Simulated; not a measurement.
Compare A (`C[Si]1([AlH2])CC1`) with its isomer B (`C[C@H]1[AlH][Si@@H]1C`).

Computed with an electronic-structure code on PBE0-D4/def2-TZVP structures; ΔE is electronic, products minus reactants. CCSD(T)/CBS is the MP2 limit (def2-TZVPP, def2-QZVPP) plus CCSD(T) − MP2 in def2-TZVPP, frozen cores. Functionals use def2-TZVPP. B3LYP here is the variant with VWN-RPA as its local correlation; programs differ in this.

Q: Which isomer does CCSD(T)/CBS put lower? Give the gap. (Best estimate.)

A: Computed: A, by 28.8 kJ/mol.

Q: Give E(B) − E(A) in kJ/mol with MP2/def2-TZVPP, PBE0-D4, CCSD/def2-TZVPP, B3LYP, HF/def2-TZVPP, B3LYP-D4, PBE-D4. (Estimate.)

A: The calculation gave: MP2/def2-TZVPP 30.7, PBE0-D4 29.2, CCSD/def2-TZVPP 30.3, B3LYP 31.0, HF/def2-TZVPP 33.4, B3LYP-D4 31.3, PBE-D4 29.2. None reverses the order clearly.

Largest T1 diagnostic: 0.012.

Wall times of runs on species here (14 atoms): PBE-D4/def2-TZVPP single point (2 runs), 3.8 to 3.9 s each; CCSD(T)/def2-TZVPP single point (2 runs), 14 to 16 min each. They ran on 4 threads of Arm Neoverse V1. The hosts were shared with other jobs. The program was a development build.
